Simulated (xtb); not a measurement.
xtb input:

```bash
xtb mol.xyz --gfn 2 --sp --chrg 0 --uhf 0
```
mol.xyz:
```
2

Lu    -0.00000000    -0.00000000    -0.02644740
H      0.00000000     0.00000000     1.87776509
```

Q: Which total energy does the run end on?

A: -1.38880 Eh (GFN2-xTB).
